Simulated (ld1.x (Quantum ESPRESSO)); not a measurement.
**radon (Rn): one change to a TM potential, before and after**

ld1.x (Quantum ESPRESSO) 7.5 input, shortened:

```
&input
   title='Rn', zed=86., rel=1, dft='PZ', iswitch=3,
   config='[Xe] 4f14 5d10 6s2 6p5.5 6d-2'
 /
 &inputp
   pseudotype=2, tm=.true., lloc=0,
   nlcc=.true.
 /
3
6P  2  1   5.50   0.00  2.05  2.05  0.0
6D  3  2  -2.00   0.40  2.00  2.00  0.0
6S  1  0   2.00   0.00  1.30  1.30  0.0
 &test
   configts(1)='6s2 6p5.5'
 /
```

Change: core correction none.

Cutoffs: the cutoffs (Ry, on a coarse ladder) from which the occupation-weighted sum of valence levels, in a spherical-Bessel basis at the reference potential, stays within 10 and 1 mRy of its value at 400 Ry; they do not see the model core or the augmentation charge, which bear on the density cutoff. Errors are all-electron minus pseudo energies relative to the spin-unpolarised reference configuration.

What does the change do?

The potential gets neither clearly harder nor softer (120 Ry and 230 Ry → 120 Ry and 230 Ry); both files keep a bound ghost (d); of the 8 tests that both files solve, the error grows in 3 and shrinks in 4 by more than 15 % and 0.3 meV (median size 12.9 → 5.7 meV). The default core radius of the base comes out at 1.47 bohr.

```csv
quantity,base,changed
"cutoff, loose",120 Ry,120 Ry
"cutoff, tight",230 Ry,230 Ry
bound ghosts,d,d
"error for 6s2 6p6, meV [ΔE -4.94 eV]",+2.4,+3.6
"error for 6s2 6p5, meV [ΔE 7.01 eV]",-4.0,-2.0
"error for 6s2 6p4, meV [ΔE 27.62 eV]",-22,+5.2
"error for 6s2 6p2, meV [ΔE 97.57 eV]",-142,+157
"error for 6s2 6p3, meV [ΔE 57.62 eV]",-62,+46
"error for 6s1 6p6, meV [ΔE 22.09 eV]",-49,-0.4
"error for 6s2 6p5.5 (spin-polarised), meV [ΔE -0.03 eV]",+0.4,+6.1
"error for 6s2 6p5 (spin-polarised), meV [ΔE 6.88 eV]",-2.4,+25
s: phases at 2.26 bohr within 0.05 rad from the reference energy up to (Ry; the scan ends near 5),-0.4,-0.4
p: phases at 2.26 bohr within 0.05 rad from the reference energy up to (Ry; the scan ends near 5),to the end of the scan,to the end of the scan
d: phases at 2.26 bohr within 0.05 rad from the reference energy up to (Ry; the scan ends near 5),1.1,1.1
```

 A true bound ghost makes a file unfit for plane-wave use even where its test errors are small: the radial tests pick states by their node count and pass the ghost by.

Run times: of two timed runs behind this, the shorter took 2 s of wall time and the longer 2.7 s, on one thread (processor not recorded).
